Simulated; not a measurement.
Reactions of C$_{2}$H$_{3}$ClInN (`[CH3][In]([Cl])[C]#N`).

Gas-phase electronic energies from the program, PBE0-D4/def2-TZVP geometries. CCSD(T)/CBS is the MP2 limit (def2-TZVPP, def2-QZVPP) plus CCSD(T) − MP2 in def2-TZVPP, frozen cores. This one scheme is used for every species. Functionals use def2-TZVPP. B3LYP here is the variant with VWN-RPA as its local correlation; programs differ in this. Elements past krypton have def2 core potentials. For Ge, In, Se outer-core shells are correlated without core-valence functions, which leaves a few kJ/mol of doubt a bond. Scalar relativity is left out up to krypton. Each species was taken in one conformer, which may not be the lowest.

```
                                                                                       reaction  B3LYP-D4 (eV)  ωB97M-V (eV)
                                  `[CH3][In]([Cl])[C]#N` + NH₃ → `[CH3][In]([NH2])[Cl]` + `C#N`           0.25          0.29
                     `[CH3][In]([Cl])[C]#N` + `C[SiH](N)N` → `C[SiH](N)NC#N` + `[CH3][InH][Cl]`           0.52          0.64
`[CH3][In]([Cl])[C]#N` + `[NH2][GeH]([F])[Cl]` → `[CH3][In]([NH2])[Cl]` + `N#[C][GeH]([F])[Cl]`           0.44          0.49
                `[CH3][In]([Cl])[C]#N` + `CCO[SiH2]Cl` → `CC[O][In]([CH3])[Cl]` + `N#C[SiH2]Cl`           0.78          0.86
                                   `[CH3][In]([Cl])[C]#N` + H₂O → `[CH3][In]([OH])[Cl]` + `C#N`           0.07          0.14
  `[CH3][In]([Cl])[C]#N` + `[F][GeH]([F])[SeH]` → `[CH3][In]([Cl])[SeH]` + `N#[C][GeH]([F])[F]`          -0.24         -0.21
                                   `[CH3][In]([Cl])[C]#N` + `CCO` → `CCOC#N` + `[CH3][InH][Cl]`           0.92          1.03
                               `[CH3][In]([Cl])[C]#N` + CH₃NH₂ → `C[NH][In]([CH3])[Cl]` + `C#N`           0.25          0.31
                                         `[CH3][In]([Cl])[C]#N` + H₂ → `[CH3][InH][Cl]` + `C#N`           0.16          0.18
```

(1) Give the CCSD(T)/CBS values in the same order. (Estimate.)

Largest T1 diagnostic: 0.014, for `C#N`.

Results:

(1) Computed: 0.24, 0.76, 0.43, 0.77, 0.10, -0.26, 1.15, 0.22, 0.23 eV.

Wall-clock times of runs on species here (2 to 14 atoms): PBE0-D4/def2-TZVPP single point (22 runs), 0.05 to 7.5 s each on 2 to 4 threads, plus one NVIDIA H100 GPU for 2 of the runs; PBE0-D4/def2-TZVP vibrational analysis (18 runs), 0.15 s to 5.1 min each on 2 to 4 threads, plus one NVIDIA H100 GPU for one of the runs. They ran on various AMD EPYC, Arm Neoverse and Intel Xeon processors (where recorded). Some hosts and some GPUs were shared, and the program was a development build.
